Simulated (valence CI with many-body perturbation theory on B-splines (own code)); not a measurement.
Db LXVI: one-electron terms

Calculated by valence CI with perturbative core correlation (CI+MBPT): four valence electrons over a frozen Dirac-Fock core [Kr], radial functions for each j: 9 s, 9 p, 10 d, 8 f, 5 g, 3 h, 1 i, with the one-electron correlation potential Σ1, the two-electron term Σ2, the three-electron term Σ3, Breit, model QED; selected CI, second order for the rest (own B-spline code, finite nucleus).

The last digits are not significant, and no measured levels were compared; by estimate large intervals hold to a few tenths of a per cent, small ones and those within an open d or f shell to about a per cent. The list stops below the first excitations out of the core. Only levels of the ground parity were solved; by the run's estimate the other parity begins above the list, which can be wrong where configurations are misplaced.

These are the spectroscopic orbitals of the CI (the correlating ones are not listed), shaped by the core and the other valence electrons. h is the expectation value of the core's Dirac-Fock operator, without the valence repulsion; Σ1 is computed up to l = 3 at one energy for each symmetry, that of its lowest orbital but kept below the first core excitation, so for empty shells it is not the orbital's own correlation shift; Breit and QED include the response of the core.

| Orbital | h (hartree) | Σ1 (cm⁻¹) | Breit (cm⁻¹) | QED (cm⁻¹) | ⟨r⟩ (bohr) |
| --- | --- | --- | --- | --- | --- |
| 5s1/2 | -128.9 | -13894 | 26923 | 19469 | 0.4120 |
| 6s1/2 | -84.668 | -5611 | 14139 | 10494 | 0.6267 |
| 7s1/2 | -59.897 | -2955 | 8202 | 6251 | 0.8875 |
| 5p1/2 | -125.3 | -14706 | 40972 | 3581 | 0.4106 |
| 6p1/2 | -82.696 | -6116 | 22040 | 1965 | 0.6283 |
| 7p1/2 | -58.704 | -3263 | 12738 | 1182 | 0.8923 |
| 5p3/2 | -114.75 | -10885 | 18787 | 4023 | 0.4509 |
| 6p3/2 | -76.992 | -4846 | 10464 | 2266 | 0.6765 |
| 7p3/2 | -55.267 | -2670 | 7388 | 1385 | 0.9492 |
| 4d3/2 | -180.06 | -26655 | 39409 | -2299 | 0.2517 |
| 5d3/2 | -109.49 | -13350 | 17867 | -797 | 0.4413 |
| 6d3/2 | -74.092 | -6231 | 9816 | -407 | 0.6748 |
| 4d5/2 | -175.63 | -24555 | 25060 | -272 | 0.2596 |
| 5d5/2 | -107.43 | -12888 | 11589 | 91.3 | 0.4508 |
| 6d5/2 | -72.951 | -5949 | 6450 | 76.9 | 0.6861 |
| 4f5/2 | -163.51 | -50909 | 15859 | -2774 | 0.2317 |
| 5f5/2 | -102.07 | -13175 | 7076 | -1087 | 0.4303 |
| 4f7/2 | -162.1 | -41042 | 6721 | -1781 | 0.2352 |
| 5f7/2 | -101.39 | -12160 | 3083 | -634 | 0.4341 |
| 5g7/2 | -97.358 |  | 474 | -565 | 0.3947 |
| 5g9/2 | -97.08 |  | -701 | -356 | 0.3967 |

Among the shells of the start configuration 4d4, Σ1 is largest in size for 4d3/2, where it is 0.067 % of h.

Lowest root of each symmetry, sizes in configuration state functions:

```csv
J,Parity,Roots,Reference,Variational,Second order,Change by selected CI (cm⁻¹),Change by second order (cm⁻¹)
0,even,3,26,7215,29455,-7375,-2
1,even,2,44,14035,88787,-6091,-8
2,even,4,78,22109,132708,-7692,-12
3,even,3,77,22906,160817,-7796,-13
4,even,4,85,23818,167108,-7359,-13
5,even,1,63,17225,159914,-6740,-19
6,even,1,54,14747,135965,-7194,-16
```

The calculation behind this took 1.8 min of wall time on one thread of Arm Neoverse V1. The host was shared with other jobs, which can slow a run.
